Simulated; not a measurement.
Reaction (silylene loss): `[CH3][Ga]([F])[SiH3]` → `[CH3][GaH][F]` + `[SiH2]`

Computed with an electronic-structure code on PBE0-D4/def2-TZVP structures; ΔE is electronic, products minus reactants. CCSD(T)/CBS is the MP2 limit (def2-TZVPP, def2-QZVPP) plus CCSD(T) − MP2 in def2-TZVPP, frozen cores. This one scheme is used for every species. DFT in def2-TZVPP. For Ga outer-core shells are correlated without core-valence functions, which leaves a few kJ/mol of doubt a bond. Scalar relativity is left out up to krypton.

`[CH3][Ga]([F])[SiH3]`:

Cartesian coordinates in Å:
```
C 1.677 1.058 -0.330
Ga 0.099 -0.060 -0.637
F -0.095 -0.525 -2.336
Si -1.632 -0.941 0.787
H 2.392 0.927 -1.142
H 2.156 0.822 0.622
H 1.378 2.110 -0.300
H -2.764 -1.499 0.004
H -1.063 -2.019 1.645
H -2.147 0.126 1.689
```

`[CH3][GaH][F]`:

Z-matrix (Å, degrees):
```
C
Ga 1 1.950
H 1 1.091 2 110.1
H 1 1.093 2 109.4 3 -118.5
H 1 1.091 2 111.7 3 122.0
F 2 1.767 1 114.1 3 28.2
H 2 1.559 1 133.5 3 -152.5
```

`[SiH2]`:

Cartesian coordinates in Å:
```
Si 0.436 -0.362 0.430
H -1.075 -0.329 0.224
H 0.639 0.691 -0.655
```

**Question.** Is it downhill or uphill in electronic energy at CCSD(T)/CBS, and by how much? (Best estimate.)

**Answer.** The program gave: Uphill: ΔE = +2.66 eV.

**Question.** What do these levels give: BLYP-D4, PBE0-D4, LC-ωPBE, MP2/def2-TZVPP, HF/def2-QZVPP, HF/CBS(def2)? (An estimate is asked.)

**Answer.** Computed: BLYP-D4 2.56, PBE0-D4 2.84, LC-ωPBE 2.83, MP2/def2-TZVPP 2.74, HF/def2-QZVPP 2.38, HF/CBS(def2) 2.38 eV.

Largest T1 diagnostic among the species: 0.014.

In def2-TZVPP, CCSD(T) changes the Hartree–Fock value by +0.20 eV (the triples alone add +0.05 eV) and MP2 changes it by +0.35 eV. From PBE to PBE0 (25 % exact exchange), in def2-TZVPP and without D4, ΔE moves by +0.05 eV.

Wall times of runs on species here (3 to 10 atoms): BLYP-D4/def2-TZVPP single point (3 runs), 0.25 to 2.1 s each on 2 to 4 threads; PBE0-D4/def2-TZVPP single point (3 runs), 0.25 to 3.2 s each on 2 to 4 threads; CCSD(T)/def2-QZVPP single point, 2.1 s on 2 threads; PBE0-D4/def2-TZVP relaxation (3 runs), 1.3 to 19 s each on 2 to 4 threads; CCSD(T)/def2-TZVPP single point (3 runs), 0.35 s to 2.5 min each on 2 to 4 threads; PBE0-D4/def2-TZVP vibrational analysis (3 runs), 0.9 s to 2.2 min each on 2 to 4 threads. The processor wasn't recorded. The program was a development build.
